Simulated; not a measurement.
Reactions of C5H10, SMILES `C=CC(C)C`.

Computed with an electronic-structure code on PBE0-D4/def2-TZVP structures; ΔE is electronic, products minus reactants. CCSD(T)/CBS adds triple-zeta CCSD(T) − MP2 to the extrapolated MP2 energy (def2 sets, frozen cores). This one scheme is used for every species, atoms too. For atomizations the MP2-based limit and the directly extrapolated one differ by several kJ/mol either way, and by 10 to 25 for some Ge, Se and Sn compounds, so smaller differences from it don't rank the levels. DFT in def2-TZVPP. Open shells (•) are unrestricted, without spin–orbit coupling. Spin–orbit coupling would lower the free atoms: a little for C. Bonds to Br are less sure, by a few kJ/mol each and by 10 to 20 or more in all where they break to atoms, as the def2 sets lack core-valence functions. Scalar relativity is left out up to krypton. One conformer a species, not always the lowest.

```csv
reaction,B2PLYP (kJ/mol),PBE-D4 (kJ/mol),ωB97M-V (kJ/mol),CCSD(T)/CBS(def2) (kJ/mol)
`C=CC(C)C` + `[OH][AlH2]` → `CC(C)[O][AlH2]` + `C=C`,46,47,46,51
`C=CC(C)C` → `C=CCC` + `[CH2]` (triplet),429,444,443,442
`C=CC(C)C` + `N[SiH](O)Br` → `CO[SiH](N)Br` + `C=CCC`,56,56,58,63
`C=CC(C)C` → 5 C• + 10 H•,6018,6181,6081,6065
`C=CC(C)C` → `C[C@H]1C[C@@H]1C`,23,10,14,23
`C=CC(C)C` + `O[Si]F` → `CC(C)O[Si]F` + `C=C`,36,38,38,40
`C=CC(C)C` + H₂S → `C=CC(C)S` + CH₄,0,-6,0,0
`C=CC(C)C` + `O=CO` → `C=CC(=O)O` + `CCC`,-25,-24,-23,-21
`C=CC(C)C` + `OCCO` → `C=COCCO` + `CCC`,10,7,12,19
`C=CC(C)C` + HCl → `C=CC(C)Cl` + CH₄,2,0,5,7
```

Largest T1 diagnostic: 0.016, for `O=CO`.

Wall times of runs on species here (2 to 15 atoms): PBE-D4/def2-TZVPP single point (21 runs), 0.2 to 7.5 s each on 2 to 4 threads, plus one NVIDIA H100 GPU for one of the runs; PBE0-D4/def2-TZVP vibrational analysis (15 runs), 1.5 s to 4.1 min each on 2 to 4 threads. They ran on various AMD EPYC, Arm Neoverse and Intel Xeon processors (where recorded). Some hosts and some GPUs were shared, and the program was a development build.
